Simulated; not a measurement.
**Reading a saddle point**

A first-order saddle point of C7H17B, singlet, PBE0-D4/def2-TZVP, with one imaginary mode of 485i cm⁻¹:

```xyz
25
angstrom
B 0.2217 -0.5336 -0.7905
C 1.3130 0.0432 0.6181
C 0.8105 0.2166 -2.0781
C 0.4649 -2.1122 -0.6584
C -1.3364 -0.1342 -0.4964
C -0.6765 0.5129 0.6121
C -0.6003 2.0123 0.5462
C -0.9418 -0.0430 1.9810
H 2.1456 -0.1186 -0.0685
H 1.4828 1.0264 1.0516
H 1.3576 -0.7147 1.3954
H 0.2630 -0.0993 -2.9725
H 1.8673 -0.0261 -2.2426
H 0.7408 1.3089 -2.0402
H 0.0697 -2.5450 0.2670
H 1.5281 -2.3733 -0.7098
H -0.0389 -2.6245 -1.4852
H -1.9701 -0.9792 -0.2463
H -1.7625 0.5276 -1.2438
H -0.2259 2.3524 -0.4188
H -1.6179 2.3981 0.6619
H 0.0177 2.4376 1.3391
H -1.9558 0.2594 2.2626
H -0.2493 0.3409 2.7322
H -0.9076 -1.1327 1.9839
```

Program: an electronic-structure code. Basis: def2-TZVPP and def2-QZVPP. Cores are frozen in the correlated methods. Extrapolation: Hartree–Fock as exp(−7.88 √X), correlation as X^−2.97.

**Question.** Which contacts change along the imaginary mode, and what lies on either side? (A judgement: the text doesn't fix the answer.)

**Answer.** The calculation gives: The step is C₃H₉B ([CH3][B]([CH3])[CH3]) + C₄H₈ (C=C(C)C) → C₇H₁₇B ([CH3][B]([CH3])[CH2][C]([CH3])([CH3])[CH3]), with the molecules in contact on both sides. Shortening one way: B1–C5, C2–C6; lengthening the same way: B1–C2.
| pair | one side (Å) | saddle (Å) | other side (Å) |
| --- | --- | --- | --- |
| B1–C5 | 3.04 | 1.64 | 1.58 |
| C2–C6 | 3.46 | 2.04 | 1.53 |
| B1–C2 | 1.57 | 1.87 | 3.06 |

**Question.** Which side is lower, and how far does the saddle lie above each? (Judge from chemistry; the value comes from the calculation.)

**Answer.** The calculation gives: The side with B1–C5, C2–C6 short is lower by 67.6 kJ/mol; the saddle lies 184.2 kJ/mol above it and 116.6 kJ/mol above the other (CCSD(T) at an estimated basis limit (MP2 extrapolated from triple and quadruple zeta, plus CCSD(T) − MP2 in triple zeta); electronic energies).

T1 diagnostic: at most 0.012.

Labels in which every atom is bracketed show which atoms are joined, not bond orders.

For scale, one of the runs: CCSD(T)/def2-TZVPP, 486 basis functions, launched by `dft run in.yaml --threads 4 --pin off --events-out ev --progress --plain --max-ram 66560MiB --backend cuda --devices 0, --max-vram 37GiB`. The run took 53 s on 4 CPU threads of an AMD EPYC 7R13 and a share of one NVIDIA H100 (shared host), with 1.3 GiB of host memory at its peak.
